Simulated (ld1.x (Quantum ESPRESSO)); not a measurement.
**uranium (U): ultrasoft pseudisation with PBE, scalar-relativistic reference atom.**

ld1.x (Quantum ESPRESSO) 7.5 was run on this input:

```
&input
   title='U', zed=92., rel=1, dft='PBE', iswitch=3,
   config='[Rn] 5f4 6d0 7s2 7p0',
   nld=4, rlderiv=4.95, eminld=-4.0, emaxld=5.0, deld=0.02
 /
 &inputp
   pseudotype=3, tm=.true., lloc=-2, rcloc=3.70,
   nlcc=.false.,
   file_pseudopw='U.UPF', file_wfcaegen='ae.wfc', file_wfcncgen='nc.wfc', file_beta='beta', file_chi='chi', file_wfcusgen='us.wfc'
 /
8
7S  1  0   2.00   0.00  3.85  4.40  0.0
7S  1  0   0.00   0.20  3.85  4.40  0.0
6P  2  1   6.00   0.00  2.40  2.85  0.0
7P  3  1   0.00   0.00  2.40  2.85  0.0
6D  3  2   0.00   0.00  3.60  4.55  0.0
6D  3  2   0.00   4.80  3.60  4.55  0.0
5F  4  3   4.00   0.00  1.40  1.70  0.0
5F  4  3   0.00   1.10  1.40  1.70  0.0
 &test
   configts(1)='5f4 6p6 6d0 7s2 7p0'
 /
```

Command:

```bash
ld1.x < U.in > U.out
```

Resulting log (shortened: banner, matrices, multipoles, cross overlaps and the repeated all-electron block are left out):

```
[... start of the log left out ...]

     ------------------- End of pseudopotential generation -------------------

     Computing logarithmic derivative in   4.93810

       Warning: n=2, l=1 expected 0 nodes, found 1
       Setting wfc to zero for this iteration
       (This warning will only be printed once per wavefunction)

       Zero norm: self consistency problem; state:  4 (l=  0, j=0.0)
       Zero norm: self consistency problem; state:  2 (l=  1, j=0.0)
       Zero norm: self consistency problem; state:  4 (l=  0, j=0.0)

       Warning: n=4, l=3 expected 0 nodes, found 1
       Setting wfc to zero for this iteration
       (This warning will only be printed once per wavefunction)

       Zero norm: self consistency problem; state:  1 (l=  3, j=0.0)
       Zero norm: self consistency problem; state:  2 (l=  1, j=0.0)
       Zero norm: self consistency problem; state:  4 (l=  0, j=0.0)
       Zero norm: self consistency problem; state:  1 (l=  3, j=0.0)
       Zero norm: self consistency problem; state:  2 (l=  1, j=0.0)
       Zero norm: self consistency problem; state:  4 (l=  0, j=0.0)
       Zero norm: self consistency problem; state:  1 (l=  3, j=0.0)
       Zero norm: self consistency problem; state:  2 (l=  1, j=0.0)
       Zero norm: self consistency problem; state:  4 (l=  0, j=0.0)
       Zero norm: self consistency problem; state:  1 (l=  3, j=0.0)
       Zero norm: self consistency problem; state:  2 (l=  1, j=0.0)
       Zero norm: self consistency problem; state:  4 (l=  0, j=0.0)

 %%%%%%%%%%%%%%%%%%%%%%%%%%%%%%%%%%%%%%%%%%%%%%%%%%%%%%%%%%%%%%%%%%%%%%%%%%%%%%
     Error in routine run_pseudo (1):
     Errors in PS-KS equation
 %%%%%%%%%%%%%%%%%%%%%%%%%%%%%%%%%%%%%%%%%%%%%%%%%%%%%%%%%%%%%%%%%%%%%%%%%%%%%%

     stopping ...
```

The run stopped because the pseudo-atom solver did not find the valence states with the expected number of nodes, which is the usual sign of a ghost state.

The run took about 0.88 s on one core of a shared server CPU.
